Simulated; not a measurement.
`C[S][Cd][NH2]` and `C[S][Zn][NH2]` differ in one element.

PBE0-D4/def2-TZVP geometries, multiplicity 1. Each molecule was computed in one conformer, which needn't be the lowest.

Elements past krypton have def2 core potentials. Scalar relativity is left out up to krypton.

```csv
property,`C[S][Cd][NH2]`
HOMO energy (ωB97M-V/def2-TZVPP) / eV,-8.69
"ideal-gas entropy at 298 K and 1 bar (rigid rotor, harmonic PBE0-D4/def2-TZVP) / J/(mol·K)",363
size of the dipole moment (PBE/def2-TZVPP) / D,0.80
LUMO energy (PBE0/def2-TZVPP) / eV,-0.83
size of the dipole moment (B3LYP/def2-TZVPP) / D,0.74
HOMO–LUMO gap (PBE0/def2-TZVPP) / eV,5.68
```

(1) Give the same properties after the change, and the shifts. (Estimate.)

Results:

(1) The calculation gave: 
| property | `C[S][Zn][NH2]` | shift |
| --- | --- | --- |
| HOMO energy (ωB97M-V/def2-TZVPP) / eV | -8.83 | -0.14 |
| ideal-gas entropy at 298 K and 1 bar (rigid rotor, harmonic PBE0-D4/def2-TZVP) / J/(mol·K) | 356 | -7 |
| size of the dipole moment (PBE/def2-TZVPP) / D | 1.04 | 0.24 |
| LUMO energy (PBE0/def2-TZVPP) / eV | -0.47 | 0.36 |
| size of the dipole moment (B3LYP/def2-TZVPP) / D | 0.99 | 0.25 |
| HOMO–LUMO gap (PBE0/def2-TZVPP) / eV | 6.17 | 0.49 |

With PBE0 the HOMO falls by 0.13 eV and the LUMO rises by 0.36 eV, so the gap widens by about 0.49 eV. PBE moves the HOMO by -0.13 eV and ωB97M-V by -0.14 eV. Dipoles are sizes alone; their direction can turn.

B3LYP here is the variant with VWN-RPA as its local correlation; programs differ in this.

Positive LUMOs are unbound, so they and the gaps depend on the basis.

Wall-clock times of runs on species here (9 atoms): PBE0-D4/def2-TZVPP single point (2 runs), 2.8 to 3.1 s each; B97M-V/def2-TZVPP single point (2 runs), 9 to 9.5 s each; wB97M-V/def2-TZVPP single point (2 runs), 11 s each; PBE0-D4/def2-TZVP relaxation (2 runs), 47 to 53 s each; PBE0-D4/def2-TZVP vibrational analysis (2 runs), 95 s to 2 min each. They ran on 4 threads of Arm Neoverse V1. The hosts were shared with other jobs. The program was a development build.
